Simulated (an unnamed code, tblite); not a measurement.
Species of one formula, C2H5B3 (singlet), each relaxed with r2SCAN-D4/def2-SVP in the unnamed code.

The xTB rows come from tblite. Correlated methods freeze 5 core orbitals.

Other spin states weren't relaxed.

A: closo-1,2-C2B3 (C₂H₅B₃)

B: closo-2,3-C2B3 (C₂H₅B₃)

C: closo-1,5-C2B3 (C₂H₅B₃)

Q: Estimate which lies lowest at each level, and how far above it the others are (kcal/mol).

A: 
```
                 level     A     B    C
              GFN1-xTB  26.5  48.4  0.0
              GFN2-xTB  24.5  40.8  0.0
             HF/STO-3G  54.4  86.5  0.0
          HF/def2-TZVP  45.1  73.8  0.0
       PBE-D4/def2-SVP  32.6  52.7  0.0
      PBE-D4/def2-TZVP  32.1  52.2  0.0
     BLYP-D4/def2-TZVP  34.5  56.1  0.0
   r2SCAN-D4/def2-TZVP  34.3  55.5  0.0
      PBE0-D4/def2-SVP  35.1  56.8  0.0
     PBE0-D4/def2-TZVP  34.6  56.1  0.0
CAM-B3LYP-D4/def2-TZVP  37.5  60.4  0.0
     ωB97X-V/def2-TZVP  36.4  59.1  0.0
     RPA@PBE/def2-TZVP  35.7  58.9  0.0
         MP2/def2-TZVP  35.5  57.5  0.0
        CCSD/def2-TZVP  38.2  62.5  0.0
     CCSD(T)/def2-TZVP  36.7  60.2  0.0
```
Point groups (tolerance 0.1 Å): A Cs, B C2v, C D3h.

Time and hardware: 39 timed runs behind this (inputs of 10 atoms) needed up to 49 s of wall time each (median 2.9 s), on 1 to 2 threads of Arm Neoverse V1. The hosts were shared with other jobs. The unnamed code was a development build.
